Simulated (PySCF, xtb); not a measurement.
Al(F)3(MeCN) (C₂H₃AlF₃N), SMILES CC#N.[F][Al]([F])[F] (of its parts, which are bonded in the computed structure), neutral, multiplicity 1.

Harmonic wavenumbers (cm⁻¹) from xtb 6.7.1 with GFN2-xTB at its own minimum, in rising order: 12, 20, 21, 146, 146, 212, 228, 228, 366, 367, 373, 623, 838, 839, 979, 980, 1037, 1351, 1378, 1378, 2414, 3012, 3012, 3015.

### Question
What does PySCF with PBE-D3(BJ)/def2-SVP give at its own minimum? (The exact figures need the calculation; the answer reports its results.)

### Answer
6, 55, 55, 180, 180, 227, 259, 259, 385, 410, 410, 671, 905, 905, 980, 992, 992, 1327, 1375, 1375, 2373, 2988, 3091, 3091. Paired by order, the mean absolute difference is 34 cm⁻¹ and the zero-point energies are 32.8 and 33.6 kcal/mol.
